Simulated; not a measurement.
Species: the krypton ion Kr+. Configuration: [Ar] 3d10 4s2 4p5.

All-electron calculation, scalar-relativistic Kohn-Sham, LDA (Slater exchange, Perdew-Wang correlation), spin-polarised, spherical densities, finite nucleus; open shells are filled with parallel spins first; Fermi nuclear charge, rms radius 4.1884 fm. Program: a radial shooting solver on a logarithmic mesh with Libxc functionals.

Energy parts (eV):
part                       energy
total                  -75818.969
kinetic                 77527.010
electron-nucleus      -182569.156
Hartree                 31744.024
exchange-correlation    -2520.847

Orbitals (lengths in bohr, moments of r in powers of bohr; r(90%) holds 90 % of the orbital's charge):
[
 {"orbital": "1s up", "occ.": "1", "eigenvalue (eV)": "-14147.54", "r(90%)": "0.0743", "<r>": "0.04154", "<1/r>": "36.71"},
 {"orbital": "1s down", "occ.": "1", "eigenvalue (eV)": "-14147.45", "r(90%)": "0.0743", "<r>": "0.04154", "<1/r>": "36.72"},
 {"orbital": "2s up", "occ.": "1", "eigenvalue (eV)": "-1873.816", "r(90%)": "0.284", "<r>": "0.1838", "<1/r>": "8.152"},
 {"orbital": "2s down", "occ.": "1", "eigenvalue (eV)": "-1873.759", "r(90%)": "0.284", "<r>": "0.1838", "<1/r>": "8.151"},
 {"orbital": "2p up", "occ.": "3", "eigenvalue (eV)": "-1659.770", "r(90%)": "0.261", "<r>": "0.1602", "<1/r>": "7.980"},
 {"orbital": "2p down", "occ.": "3", "eigenvalue (eV)": "-1659.690", "r(90%)": "0.261", "<r>": "0.1602", "<1/r>": "7.979"},
 {"orbital": "3s up", "occ.": "1", "eigenvalue (eV)": "-275.0037", "r(90%)": "0.791", "<r>": "0.5314", "<1/r>": "2.696"},
 {"orbital": "3s down", "occ.": "1", "eigenvalue (eV)": "-274.8925", "r(90%)": "0.790", "<r>": "0.5313", "<1/r>": "2.697"},
 {"orbital": "3p up", "occ.": "3", "eigenvalue (eV)": "-206.8554", "r(90%)": "0.826", "<r>": "0.5414", "<1/r>": "2.546"},
 {"orbital": "3p down", "occ.": "3", "eigenvalue (eV)": "-206.7304", "r(90%)": "0.825", "<r>": "0.5412", "<1/r>": "2.546"},
 {"orbital": "3d up", "occ.": "5", "eigenvalue (eV)": "-93.6521", "r(90%)": "0.912", "<r>": "0.5562", "<1/r>": "2.272"},
 {"orbital": "3d down", "occ.": "5", "eigenvalue (eV)": "-93.5004", "r(90%)": "0.910", "<r>": "0.5555", "<1/r>": "2.273"},
 {"orbital": "4s up", "occ.": "1", "eigenvalue (eV)": "-34.5250", "r(90%)": "2.27", "<r>": "1.533", "<1/r>": "0.8718"},
 {"orbital": "4s down", "occ.": "1", "eigenvalue (eV)": "-33.7339", "r(90%)": "2.27", "<r>": "1.535", "<1/r>": "0.8717"},
 {"orbital": "4p up", "occ.": "3", "eigenvalue (eV)": "-20.0482", "r(90%)": "2.76", "<r>": "1.821", "<1/r>": "0.7260"},
 {"orbital": "4p down", "occ.": "2", "eigenvalue (eV)": "-19.2994", "r(90%)": "2.78", "<r>": "1.833", "<1/r>": "0.7224"}
]

The highest occupied level is 4p down at -19.299 eV. The spin density at the nucleus is -0.2158 e/bohr^3 (1s -0.1327, 2s 0.0248, 3s -0.0314, 4s -0.0766). The electron density at the nucleus is 4.99e+04 e/bohr^3 (large components only). Spin moment in Bohr magnetons: 1. The density falls to 0.001 e/bohr^3 at r = 3.73 bohr. For comparison, the ionisation energy in NIST's Atomic Spectra Database is 24.360 eV (measured). In exact Kohn-Sham theory the highest level is minus the ionisation energy, but local and semilocal functionals leave it too shallow, through self-interaction and a potential that decays too fast; potentials with the right tail come closer. Summed over all electrons, <r^2> = 31.48 bohr^2, which gives a Langevin (diamagnetic) susceptibility term of -24.9 x 10^-6 cm^3/mol.

Timing: the calculation behind this took 0.17 s of wall time on one thread (processor not recorded).
